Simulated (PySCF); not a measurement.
NMR parameters from quadrupole coupling constants

ZnMe(CF3), C2H3F3Zn (singlet state).
Structure used (PBE0-D3(BJ)/def2-SVP), in Å, numbered top down from 1:
```xyz
9
C2H3F3Zn angstrom
Zn     0.009   -0.018    0.073
C      0.003   -0.036    2.007
H     -0.840    0.552    2.403
H      0.934    0.396    2.409
H     -0.090   -1.062    2.395
C      0.026    0.015   -1.936
F     -1.055   -0.578   -2.484
F      1.098   -0.610   -2.465
F      0.048    1.272   -2.427
```

Computed at PBE0/pcSseg-1 (pcSseg-2 on Zn) (PySCF, non-relativistic):

```json
{"atom": "Zn1", "environment": "zinc bonded to 2 C", "nucleus": "67Zn", "spin I": "5/2", "Q (b)": "0.15", "CQ = χzz (MHz)": "-114.89", "η": "0.000"}
```

Q: Give the quadrupolar product PQ = |CQ|√(1 + η²/3), the quadrupolar frequency νQ = 3|CQ|/[2I(2I − 1)] and the Larmor frequency ν0 = |g| × 7.62259 MHz/T × B at 28.2 T, with g(67Zn) = 0.35019.

A: 
```tsv
atom	PQ (MHz)	νQ (MHz)	ν0 (MHz)	νQ/ν0
Zn1	114.9	17.23	75.28	0.229
```

For Zn1: PQ = 114.9 × 1.0000, νQ = 114.9 × 0.1500, ν0 = 2.6694 MHz/T × 28.2 T.

Q: Take a correlation time of 15 ps, isotropic tumbling and extreme narrowing. What quadrupolar relaxation rates and linewidths follow?

A: Rate = (3π²/10) PQ² τc (2I + 3)/[I²(2I − 1)], the same for T1 and T2; width = rate/π.

```json
{"site": "67Zn at Zn1", "spin factor (2I + 3)/[I²(2I − 1)]": "0.320", "1/T1 (s⁻¹)": "188000", "T1 (ms)": "0.00533", "linewidth (Hz)": "59700"}
```

Isolated species at its PBE0-D3(BJ)/def2-SVP geometry, gas phase. With so small a basis the couplings can be 20 % off. Field gradients at transition-metal nuclei can change strongly with the functional.

Time and hardware: the PBE0/pcSseg-1 Zn:pcSseg-2 NMR shielding run behind this (9 atoms in its input) took 25 s of wall time on one thread of Intel Xeon at 2.6 GHz, with a peak memory of 0.98 GiB. The host was shared, so the time is rough.
